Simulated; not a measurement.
System: sum formula NH4F, charge 0, multiplicity 1. 
Structure (B3LYP-D3(BJ)/def2-TZVP minimum search):
```
N
H 1 1.0140
H 1 1.0140 2 107.87
H 1 1.0140 2 107.87 3 -116.29
H 1 1.6757 2 111.02 3 121.86
F 5 0.9622 2 155.10 1 -180.00
```
Charge 0, spin multiplicity 1.

Basis-set convergence of Hartree-Fock and CCSD(T) correlation energies (hartree) with the program. Cores are frozen in the correlated levels unless marked. No spin-orbit coupling. Non-relativistic.

| basis | functions | E(HF) | E(corr, CCSD(T)) |
|---|---|---|---|
| cc-pVDZ | 48 | -156.23274 | -0.41898 |
| cc-pVTZ | 116 | -156.29142 | -0.54054 |
| cc-pVQZ | 230 | -156.30546 | -0.58069 |

Extrapolating the two largest sets (X = 3 and 4) as X^-3: E(corr) = (64·(-0.58069) - 27·(-0.54054))/37 = -0.6100 Eh, an estimate of the basis-set limit. The largest set recovers 95.2 % of it, the smallest 68.7 %.
